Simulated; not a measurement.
Input (B3LYP/def2-TZVPD):

Input:
```yaml
crystal:
  periodic: [false, false, false]
  atoms:
    - {symbol: C, position_ang: [-1.40547486, 0.30099854, 0.07374885]}
    - {symbol: S, position_ang: [0.21935365, -0.50422896, -0.16615706]}
    - {symbol: O, position_ang: [1.26866513, 0.60802811, 0.23096221]}
    - {symbol: H, position_ang: [-1.53048985, 0.62032050, 1.11720610]}
    - {symbol: H, position_ang: [-2.19873660, -0.41231802, -0.18333439]}
    - {symbol: H, position_ang: [-1.49690385, 1.18944476, -0.56554948]}
basis:
  gaussian:
    orbitals: def2-TZVPD
hamiltonian:
  xc: {name: B3LYP}
total_charge: -1
output: {forces: true}
```

Output:

```
WARN dft: RAYON_NUM_THREADS=1 ignored (pool sized by the plan → 1); use --threads N
Functional definition: B3LYP
integrals: 0.05 GiB planned
807 factors; their error is unknown
mean field: 0.54 GiB planned
mean field evaluation 1: about -13967.5310 eV, gradient 3.9e1 eV
mean field evaluation 2: about -13961.6489 eV, gradient 6.8e1 eV
mean field evaluation 4: about -13970.5207 eV, gradient 3.7e0 eV
mean field evaluation 8: about -13970.5498 eV, gradient 5.4e-2 eV
mean field evaluation 16: about -13970.5675 eV, gradient 2.8e-5 eV
mean field -13970.56747737 eV, -513.4088852027 hartree, gradient 2.8e-5 eV, S^2 0.000000; 0 other end points of the search recorded, 0 dependent functions left out
the calculation of the forces begins
reference -13970.56772806 eV, -513.4088944153 hartree; 17, 17 occupied and 133, 133 virtual orbitals, 807 factors
Total energy: -13970.56772806 eV, -513.4088944153 hartree
Atom 0 at    -1.405475     0.300999     0.073749 Å, force    -0.075113     0.125724     0.041022 eV/Å
Atom 1 at     0.219354    -0.504229    -0.166157 Å, force     0.067427     0.038977     0.014528 eV/Å
Atom 2 at     1.268665     0.608028     0.230962 Å, force    -0.062301    -0.070392    -0.025051 eV/Å
Atom 3 at    -1.530490     0.620321     1.117206 Å, force     0.005934    -0.035543    -0.036112 eV/Å
Atom 4 at    -2.198737    -0.412318    -0.183334 Å, force     0.058986    -0.008533    -0.001709 eV/Å
Atom 5 at    -1.496904     1.189445    -0.565549 Å, force     0.005067    -0.050233     0.007321 eV/Å
Dipole moment:    -0.729455    -0.066575    -0.037076 e Å
```
